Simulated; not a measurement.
Isolated molecules relaxed with PBE0-D4/def2-TZVP; ΔE leaves out vibrations. CBS: MP2 limit from def2 TZ/QZ plus the TZ coupled-cluster correction, frozen cores. This one scheme is used for every species. Double bonds are as drawn, so ΔE can hold a change between cis and trans. Functionals use def2-TZVPP. One conformer a species, not always the lowest.

`O=C/C=[CH]/[AlH2]` + H₂O → `O=C/C=C\O` + `[AlH3]`  (formal hydrolysis of a C–Al bond)

| species | B97M-V energy (Eh) |
| --- | --- |
| `O=C/C=[CH]/[AlH2]` | -434.93850 |
| H₂O | -76.43622 |
| `O=C/C=C\O` | -267.22384 |
| `[AlH3]` | -244.15181 |

Q: Work out ΔE.

A: ΔE = (-267.22384) + (-244.15181) − (-434.93850) − (-76.43622) = -0.00093 Eh = -2.4 kJ/mol. CCSD(T)/CBS gives +31.3 kJ/mol.

Q: What do rigid-rotor, harmonic-oscillator terms from PBE0-D4/def2-TZVP frequencies (298.15 K, 1 bar) make of the CCSD(T)/CBS value? (Estimate.)

A: the program gave: ΔZPE = +0.1 kJ/mol, ΔH = +25.9 kJ/mol, ΔS = -32 J/(mol·K), ΔG = +35.6 kJ/mol.

Largest T1 diagnostic among the species: 0.018.

From r2SCAN to r2SCAN0 (25 % exact exchange), in def2-TZVPP and without D4, ΔE moves by +7.9 kJ/mol. At CCSD(T), def2-SVP lies −28.1 kJ/mol from the extrapolated value and def2-TZVPP −4.9 kJ/mol.

Wall-clock times of runs on species here (3 to 10 atoms): PBE0-D4/def2-TZVPP single point (4 runs), 0.2 to 4.2 s each; PBE0-D4/def2-TZVP vibrational analysis (4 runs), 0.8 s to 2.8 min each. They ran on 2 threads of AMD EPYC 7B13 (where recorded). Some hosts were shared, so the times are rough. The program was a development build.
